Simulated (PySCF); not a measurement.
**Spin-orbit coupling and the first ionisation energy along the 6p block**

Two-component X2C-1e calculated with PySCF 2.14: MP2 on generalised Hartree-Fock spinors (GMP2), with spin-orbit coupling off and on (screened by Boettger's factors); no Breit or QED terms. Values in eV; the references (NIST) lie between the lowest levels. Elements whose determinants are no pure J levels are left out.

```json
{"element": "Tl (x2c-SVPall-2c, [Kr] 4d10 4f14 frozen)", "configurations": "[Xe] 4f14 5d10 6s2 6p1 → [Xe] 4f14 5d10 6s2", "spin-free": "5.053", "with spin-orbit": "5.734", "shift": "0.681", "reference": "6.108"}
{"element": "Pb (x2c-SVPall-2c, [Kr] 4d10 4f14 frozen)", "configurations": "[Xe] 4f14 5d10 6s2 6p2 → [Xe] 4f14 5d10 6s2 6p1", "spin-free": "6.837", "with spin-orbit": "6.947", "shift": "0.109", "reference": "7.417"}
{"element": "Bi (x2c-SVPall-2c, [Kr] 4d10 4f14 frozen)", "configurations": "[Xe] 4f14 5d10 6s2 6p3 → [Xe] 4f14 5d10 6s2 6p2", "spin-free": "8.522", "with spin-orbit": "7.173", "shift": "-1.350", "reference": "7.286"}
{"element": "Po (x2c-SVPall-2c, [Kr] 4d10 4f14 frozen)", "configurations": "[Xe] 4f14 5d10 6s2 6p4 → [Xe] 4f14 5d10 6s2 6p3", "spin-free": "7.650", "with spin-orbit": "7.927", "shift": "0.276", "reference": "8.418"}
{"element": "At (x2c-SVPall-2c, [Kr] 4d10 4f14 frozen)", "configurations": "[Xe] 4f14 5d10 6s2 6p5 → [Xe] 4f14 5d10 6s2 6p4", "spin-free": "9.408", "with spin-orbit": "8.721", "shift": "-0.687", "reference": "9.318"}
```

The largest shift is at Bi, -1.350 eV, where spin-orbit coupling lowers the species with fewer electrons by more than the one with more (starting occupations 6p1/2^2 6p3/2^1 and 6p1/2^2).

What remains against the references is mostly the basis and correlation beyond MP2.
